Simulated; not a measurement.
A set of 12 reactions (group exchange), with CCSD(T)/CBS values in kJ/mol:

| reaction | ΔE |
| --- | --- |
| `NB([SeH])CO` + BH₃ → `BCO` + `NB[SeH]` | -8.5 |
| `C[SiH2]C` + `N[SiH](O)Br` → `C[Si](N)(O)Br` + `C[SiH3]` | -13.2 |
| `[I][Al]([I])[I]` + CH₃OH → `[CH3][Al]([I])[I]` + `OI` | 189.8 |
| `C=[C]([AlH2])[SiH2]S` + `C=C(N)O` → `C=[C]([AlH2])[SiH2]O` + `C=C(N)S` | -19.2 |
| `CO[Si]F` + `F/C=C/Br` → `F[Si]Br` + `CO/C=C/F` | 27.9 |
| `N[SiH2][SiH2]Cl` + `[OH][GeH2][F]` → `[OH][GeH]([F])[SiH2]Cl` + `N[SiH3]` | -10.2 |
| `CCC(C)(C)CC` + `C[SiH2][SiH2]F` → `CC[SiH2][SiH2]F` + `CCC(C)(C)C` | 7.6 |
| `C#CCCCl` + `CBC=S` → `CB(C=S)CCl` + `C#CC` | -45.0 |
| `CB(C)[SiH2]N` + `OC(Cl)Cl` → `N[SiH2]C(Cl)Cl` + `CB(C)O` | -238.2 |
| `BN[SiH2]F` + `BC` → `BC[SiH2]F` + `BN` | 39.4 |
| `NC[SiH2]F` + `O=CO` → `O=C(O)C[SiH2]F` + NH₃ | -81.7 |
| `F[SiH2][TeH]` + `C=NCF` → `C=N[SiH2][TeH]` + `FCF` | 112.8 |

Calculated with an electronic-structure code (gas phase, PBE0-D4/def2-TZVP geometries, no zero-point term in ΔE). CCSD(T)/CBS is the MP2 limit (def2-TZVPP, def2-QZVPP) plus CCSD(T) − MP2 in def2-TZVPP, frozen cores. This one scheme is used for every species. Double bonds are as drawn, so ΔE can hold a change between cis and trans. DFT in def2-TZVPP. B3LYP here is the variant with VWN-RPA as its local correlation; programs differ in this. Elements past krypton have def2 core potentials. For Br, Ge, I, Se, Te outer-core shells are correlated without core-valence functions, which leaves a few kJ/mol of doubt a bond. Scalar relativity is left out up to krypton. Each species was taken in one conformer, which may not be the lowest. Close contacts that the SMILES don't draw, and that count in the energies: O···B 1.68 Å in `BCO`; S···Al 2.57 Å in `C=[C]([AlH2])[SiH2]S`.

Question: Give the mean, mean absolute and largest difference (level minus CCSD(T)/CBS, kJ/mol) for: PBE-D4, r2SCAN-D4, B3LYP-D4, ωB97X-V, ωB97M-V, B2PLYP, PBE0, B3LYP, HF/def2-TZVPP, MP2/def2-TZVPP, HF/def2-QZVPP, MP2/def2-QZVPP, SCS-MP2/def2-QZVPP, MP2/CBS(def2). (An estimate is asked.)

Answer: The calculation gave: 
```tsv
level	mean	mean absolute	largest
PBE-D4	-0.6	10.6	26.2
r2SCAN-D4	-0.2	5.6	19.2
B3LYP-D4	-0.6	4.2	8.7
ωB97X-V	1.2	3.2	11.1
ωB97M-V	-0.9	3.1	9.7
B2PLYP	-0.3	2.2	6.2
PBE0	1.2	7.8	22.0
B3LYP	-0.6	4.6	-11.5
HF/def2-TZVPP	4.4	9.1	30.1
MP2/def2-TZVPP	0.5	3.4	13.2
HF/def2-QZVPP	4.3	8.8	26.6
MP2/def2-QZVPP	0.2	3.3	10.9
SCS-MP2/def2-QZVPP	0.6	3.4	-8.5
MP2/CBS(def2)	0.0	3.4	11.8
```

The largest T1 diagnostic in the set is 0.019, for `CBC=S` (customary mark 0.02).

CCSD(T)/CBS is a level of theory with its own doubt, and the functionals carry their triple-zeta basis error, so these figures describe this set and don't rank the functionals.

Wall-clock times of runs on species here (3 to 23 atoms): PBE-D4/def2-TZVPP single point (48 runs), 0.5 to 6.5 s each on 2 to 4 threads, plus one NVIDIA H100 GPU for 2 of the runs; B97M-V/def2-TZVPP single point (39 runs), 1.1 to 17 s each on 2 to 4 threads, plus one NVIDIA H100 GPU for 2 of the runs; CCSD(T)/def2-QZVPP single point (11 runs), 3.1 s to 8 min each on 2 to 4 threads, plus one NVIDIA H100 GPU for 2 of the runs; PBE0-D4/def2-TZVP vibrational analysis (37 runs), 3.5 s to 4.4 min each on 2 to 4 threads. They ran on various AMD EPYC, Arm Neoverse and Intel Xeon processors (where recorded). Some hosts and some GPUs were shared, so the times are rough. The program was a development build.
